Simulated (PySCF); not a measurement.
**A series of related compounds**

GIAO PBE0/pcSseg-1 with x2c-TZVPall-2c (s decontracted) on the heavy atoms, X2C, PBE0-D3(BJ)/def2-SVP geometries, gas phase, PySCF. M is the heaviest atom of each compound, L the lightest kind of atom bonded to it; the spin change is spin–orbit less spin-free X2C; one conformer each, equivalent atoms averaged; a dash stands where the basis or a missing run makes a value unusable.

Known, with spin–orbit coupling:
```tsv
compound	M	σ(M), ppm	L	σ(L), ppm	spin change at L, ppm	size of Vzz(M), au	ρ(M) less the first compound's, bohr⁻³
Au(NCMe)(NCS)	Au	12231	N	48.7	+0.1	5.93	–
```

Q: Fill in the table for: Au(NCMe)(OH); Au(NCMe)(OMe); Au(NCMe)(SH).

A: 
| compound | M | σ(M), ppm | L | σ(L), ppm | spin change at L, ppm | size of Vzz(M), au | ρ(M) less the first compound's, bohr⁻³ |
| --- | --- | --- | --- | --- | --- | --- | --- |
| Au(NCMe)(OH) | Au | 11743 | N | 40.8 | -2.0 | 5.45 | +11.1 |
| Au(NCMe)(OMe) | Au | 12108 | N | 43.0 | -1.3 | 5.30 | +10.7 |
| Au(NCMe)(SH) | Au | 11552 | N | 16.0 | -25.1 | 5.19 | +4.5 |

Cost: 8 timed runs behind this (inputs of 9 to 12 atoms) took 35 s to 7.5 min of wall time each (median 2 min), on one thread of Arm Neoverse V2 or Intel Xeon 6975P-C. The hosts were shared, so the times are rough.
